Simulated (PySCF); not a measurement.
**`O=S1(=O)CCO[C@@H](F)C1`, C4H7FO3S**

Cartesian coordinates in Å; atom numbers follow the order of the lines, from 1:
```xyz
16

O     0.169   -1.008   -1.977
S     0.314   -1.285   -0.581
O     0.645   -2.624   -0.187
C     1.518   -0.122    0.128
C     0.904    1.255   -0.025
O    -0.267    1.402    0.771
C    -1.369    0.703    0.340
F    -1.725    1.125   -0.924
C    -1.207   -0.811    0.319
H     2.444   -0.215   -0.430
H     1.665   -0.402    1.167
H     1.578    2.039    0.330
H     0.667    1.427   -1.081
H    -2.197    1.006    1.001
H    -1.097   -1.204    1.325
H    -2.048   -1.277   -0.186
```

The calculation used PySCF, GIAO PBE/pcSseg-1 magnetisability, rotational g tensor and spin-rotation constants, non-relativistic, gas phase. Geometry: GFN2-xTB.

Task: Give the nuclear spin-rotation constants along the inertial axes (H = +C I·J) beside the isotropic shieldings.

Result: Rotational constants 2.3693, 1.2920, 1.1265 GHz. A star marks the isotopologue with that one atom substituted, in its own axes.
```
atom  isotope  Caa (kHz)  Cbb (kHz)  Ccc (kHz)  mean (kHz)  σ (ppm)
  F8      19F      2.737      0.787      1.192       1.572    307.4
 H10       1H     -0.181     -0.068     -0.068      -0.106     28.8
 H11       1H     -0.289     -0.098      0.019      -0.123     28.5
 H12       1H     -0.186      0.045     -0.123      -0.088     27.3
 H13       1H     -0.229     -0.083      0.029      -0.094     26.4
 H14       1H     -0.011     -0.103     -0.033      -0.049     25.2
 H15       1H     -0.272     -0.147      0.049      -0.123     28.6
 H16       1H     -0.268      0.085     -0.149      -0.111     28.3
  O1     17O*     -0.445     -0.338     -0.304      -0.362    104.4
  S2     33S*      0.897      0.580      0.378       0.618    217.2
  O3     17O*     -0.704     -0.341     -0.221      -0.422     88.1
  C4     13C*      0.538      0.253      0.253       0.348    119.2
  C5     13C*      0.492      0.302      0.234       0.343    118.3
  O6     17O*     -0.373     -0.221     -0.100      -0.231    226.2
  C7     13C*      0.759      0.358      0.306       0.474     69.0
  C9     13C*      0.489      0.308      0.244       0.347    116.4
```
For the geometry as given, no vibrational averaging.

Run time: the PySCF run behind this (16 atoms in its input) took 53 s on one thread of Arm Neoverse V1, with a peak memory of 0.75 GiB. The host was shared with other jobs, which can slow a run.
